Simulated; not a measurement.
closo-1,5-C2B3 (C₂H₅B₃). The state is a singlet with charge 0. Geometry relaxed at PBE0-D4/def2-SVP.

```xyz
10

B    -0.160    1.039    0.165
B     0.522   -0.327   -0.868
C    -0.978   -0.061   -0.565
C     0.978    0.061    0.565
B    -0.362   -0.712    0.704
H    -0.341    2.209    0.350
H     1.110   -0.695   -1.845
H    -1.916   -0.120   -1.107
H     1.916    0.120    1.107
H    -0.769   -1.514    1.495
```

**Question.** Estimate the harmonic wavenumbers at RKS PBE0-D4/def2-SVP (unscaled). Is this a minimum?

**Answer.** 564, 564, 694, 694, 777, 777, 779, 787, 822, 822, 877, 919, 919, 989, 989, 1150, 1150, 1191, 1295, 2694, 2694, 2711, 3317, 3319 cm⁻¹. Yes, no mode is imaginary beyond noise. Zero-point energy 188.3 kJ/mol. Run time 2.3 min (2 threads of Arm Neoverse N1 on a shared host).
